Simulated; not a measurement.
Gas-phase electronic energies from the program, PBE0-D4/def2-TZVP geometries. CCSD(T)/CBS is the MP2 limit (def2-TZVPP, def2-QZVPP) plus CCSD(T) − MP2 in def2-TZVPP, frozen cores. For Ga outer-core shells are correlated without core-valence functions, which leaves a few kJ/mol of doubt a bond. Scalar relativity is left out up to krypton. One conformer a species, not always the lowest.

Reaction (substitution at a C–O bond): `C=CC(=O)OCC` + `[OH][GaH2]` → `CC[O][GaH2]` + `C=CC(=O)O`

```json
{"species": "`C=CC(=O)OCC`", "CCSD/CBS(def2) energy (Eh)": "-345.35320"}
{"species": "`[OH][GaH2]`", "CCSD/CBS(def2) energy (Eh)": "-2000.91218"}
{"species": "`CC[O][GaH2]`", "CCSD/CBS(def2) energy (Eh)": "-2079.39903"}
{"species": "`C=CC(=O)O`", "CCSD/CBS(def2) energy (Eh)": "-266.85802"}
```

(1) Work out ΔE.

Largest T1 diagnostic among the species: 0.015.

## Answers

(1) ΔE = (-2079.39903) + (-266.85802) − (-345.35320) − (-2000.91218) = 0.00833 Eh = +5.2 kcal/mol. CCSD(T)/CBS gives +5.5 kcal/mol.

In def2-TZVPP, CCSD(T) changes the Hartree–Fock value by +0.8 kcal/mol (the triples alone add +0.3 kcal/mol) and MP2 changes it by +1.3 kcal/mol.

Wall times of runs on species here: PBE0-D4/def2-TZVP vibrational analysis (3 runs), 27 s to 2.6 min each. They ran on 2 to 4 threads of AMD EPYC 9R45 (where recorded). Some shared hosts; development build.
